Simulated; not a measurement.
One change: `C[S][GaH][Cl]` becomes `[SH][GaH][Cl]`.

PBE0-D4/def2-TZVP geometries, multiplicity 1. Each molecule was computed in one conformer, which needn't be the lowest.

Scalar relativity is left out up to krypton.

```csv
property,`C[S][GaH][Cl]`
LUMO energy (PBE/def2-TZVPP) / eV,-2.04
HOMO energy (B3LYP/def2-TZVPP) / eV,-7.17
size of the dipole moment (B3LYP/def2-TZVPP) / D,0.92
HOMO–LUMO gap (ωB97M-V/def2-TZVPP) / eV,9.98
HOMO–LUMO gap (B3LYP/def2-TZVPP) / eV,5.64
size of the dipole moment (ωB97M-V/def2-TZVPP) / D,0.82
```

**Question.** What does the change do to each property? (Best estimate.)

**Answer.** The program gave:
| property | `[SH][GaH][Cl]` | shift |
| --- | --- | --- |
| LUMO energy (PBE/def2-TZVPP) / eV | -2.21 | -0.17 |
| HOMO energy (B3LYP/def2-TZVPP) / eV | -7.78 | -0.61 |
| size of the dipole moment (B3LYP/def2-TZVPP) / D | 2.31 | 1.39 |
| HOMO–LUMO gap (ωB97M-V/def2-TZVPP) / eV | 10.50 | 0.52 |
| HOMO–LUMO gap (B3LYP/def2-TZVPP) / eV | 6.09 | 0.45 |
| size of the dipole moment (ωB97M-V/def2-TZVPP) / D | 2.33 | 1.51 |

With PBE0 the HOMO falls by 0.63 eV and the LUMO falls by 0.15 eV, so the gap widens by about 0.48 eV. PBE moves the HOMO by -0.58 eV and ωB97M-V by -0.65 eV. Dipoles are sizes alone; their direction can turn.

B3LYP here is the variant with VWN-RPA as its local correlation; programs differ in this.

Positive LUMOs are unbound, so they and the gaps depend on the basis.

Wall times of runs on species here (5 to 8 atoms): PBE0-D4/def2-TZVPP single point (2 runs), 2.7 to 3.2 s each; B97M-V/def2-TZVPP single point (2 runs), 7 to 9.5 s each; wB97M-V/def2-TZVPP single point (2 runs), 9.5 to 13 s each; PBE0-D4/def2-TZVP relaxation (2 runs), 18 to 28 s each; PBE0-D4/def2-TZVP vibrational analysis (2 runs), 86 s to 2.1 min each. They ran on 2 to 4 threads (processor not recorded). The program was a development build.
